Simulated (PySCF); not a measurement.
# Gas-phase XPS of `[BH3-]C(C)C`, computed

Species: C₃H₁₀B (charge -1).
Z-matrix (Å and degrees, PBE0-D3(BJ)/def2-SVP geometry), rows numbered from 1:
```
B 
C   1  1.6471
C   2  1.5253  1  112.00
C   2  1.5253  1  112.01  3  -124.07
H   1  1.2541  2  110.53  3   -57.68
H   1  1.2572  2  109.44  3    61.99
H   1  1.2541  2  110.55  3  -178.35
H   2  1.1115  1  108.30  3   117.97
H   3  1.1031  2  110.98  1    57.45
H   3  1.1059  2  110.21  1   -60.32
H   3  1.1118  2  113.84  1   179.30
H   4  1.1118  2  113.83  1  -179.36
H   4  1.1031  2  110.98  1   -57.54
H   4  1.1059  2  110.23  1    60.25
```

Method used: delta-SCF UKS SCAN, pcX-2 on the ionised atom, pcseg-1 elsewhere, spin-free X2C in PySCF 2.14.0. These are vertical core ionisation energies against the vacuum level, from separate self-consistent calculations with and without the core hole.

**Question.** What binding energy does each computed site have?

**Answer.** 
```json
{"atom(s)": "B1", "environment": "four-coordinate boron", "level": "B 1s", "binding energy (eV)": "187.39", "above the level's lowest (eV)": "0.00", "count": "1"}
{"atom(s)": "C2", "environment": "sp3 carbon bound to boron", "level": "C 1s", "binding energy (eV)": "284.45", "above the level's lowest (eV)": "0.00", "count": "1"}
{"atom(s)": "C3/C4", "environment": "methyl carbon", "level": "C 1s", "binding energy (eV)": "285.68", "above the level's lowest (eV)": "+1.23", "count": "2"}
```

Lowest listed C 1s: C2, bonded to 2 C, H and B. Highest, 1.23 eV above it: C3/C4, bonded to C and 3 H. Summing the Pauling electronegativity differences to the bonded atoms, each weighted by its formal bond order, gives -0.86 for the lowest site and -1.05 for the highest; the largest sum, -0.86, belongs to C2, 1.23 eV below the top. The smallest sum, -1.05, belongs to C3/C4, 1.23 eV above the lowest.

**Question.** Which photon wavelength matches the C 1s of C3/C4 threshold?

**Answer.** λ = hc/E = 12398.42 eV Å / 285.68 eV = 43.400 Å.

**Question.** Which photon energy gives electrons from C 1s of C3/C4 a kinetic energy of 20 eV, and what is their de Broglie wavelength?

**Answer.** hν = 285.68 + 20 = 305.68 eV, recoil neglected; λ = 12.264 Å/√(E/eV) = 2.74 Å.

Atoms equivalent by their bonding share one computed value, that of the first of them. The species carries charge -1, so core ionisation leaves a neutral species. The basis sets have no added diffuse functions. Geometry: PBE0-D3(BJ)/def2-SVP; no solvent, vibrations or thermal averaging. The geometry's basis has no diffuse functions, a weakness for an anion.

The run took 16 s of wall time on an x86-64 server with one thread, no GPU, shared host.
